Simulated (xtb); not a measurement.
xtb input:

```bash
xtb mol.xyz --gfn 1 --sp --chrg -1 --uhf 0
```
mol.xyz:
```
3

B     -1.03929903    -1.88543556     0.43995818
H     -1.94445218    -1.63127486    -0.36109026
I      0.13473485     0.20865005    -0.03469246
```

Task: What final total energy does it print?

Result: -5.99551 Eh (GFN1-xTB).
